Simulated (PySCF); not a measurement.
Species: (H2In-mu-NHMe)2, C2H12In2N2.
Structure used (PBE0-D3(BJ)/def2-SVP), in Å, numbered top down from 1:
```
atom  x, y, z in Å
In1    1.1237    1.0871    0.7577
H2     1.0083    2.0305    2.2031
H3     2.4110    0.9435   -0.3865
N4    -0.7837    1.3267   -0.3849
C5    -0.6630    1.6233   -1.8105
In6   -1.5902   -0.6853    0.1589
H7    -1.5682   -1.6574   -1.2706
H8    -2.8214   -0.4856    1.3572
N9     0.3681   -0.9686    1.2000
C10    1.1954   -2.0890    0.7563
H11   -1.3486    2.0506    0.0601
H12   -0.1618    2.5888   -2.0010
H13   -1.6417    1.6507   -2.3211
H14   -0.0623    0.8447   -2.3050
H15    0.2026   -1.0566    2.2033
H16    1.3854   -2.0085   -0.3250
H17    0.7108   -3.0661    0.9285
H18    2.1793   -2.1120    1.2572
```

Method: PBE0-D3(BJ)/def2-SVP geometry optimisation, gas phase, def2 core potentials past Kr (PySCF 2.14.0).

Which atoms are bound to In1, and at what distances?

4 atoms: H3 1.728 Å, H2 1.730 Å, N9 2.234 Å, N4 2.236 Å. The nearest atom not counted as bound is H11, at 2.74 Å (others tie with it).

List the angles at In1.

```csv
angle,degrees,distance of the outer atoms (Å)
H2–In1–H3,130.4,3.14
H2–In1–N9,108.3,3.23
H2–In1–N4,108.2,3.23
H3–In1–N9,107.8,3.22
H3–In1–N4,107.8,3.22
N4–In1–N9,84.9,3.02
```

Describe the arrangement about In1 in numbers.

Angles from 84.9° to 130.4°; τ4 = (360° − α − β)/141° = 0.86 with α and β the two widest (0 for a square, 1 for a tetrahedron). Differences among atoms that C2v makes equivalent are scatter left by the optimiser.

What are the other bond lengths?

N4–C5, N9–C10 1.461 Å; N4–H11, N9–H15 1.021 Å; C5–H12 and 5 like bonds 1.103 Å.

Give some angles away from the centre.

In1–N4–C5 116.7°, In1–N4–In6 95.0°.

What are the rotational constants (commonest isotopes, rigid rotor)?

A = 1599, B = 716.4, C = 554.8 MHz: an asymmetric top.

Point group: C2v (every atom within 0.08 Å of its image). Charge 0, singlet. Whether it is a minimum is left open (no frequencies).

The run took 5.5 min on one thread of an Arm Neoverse V1, shared host with 32 logical CPUs at a one-minute load of 21, and the process peaked at 0.72 GiB of memory. This is the geometry optimisation.

One conformer stands for the species.
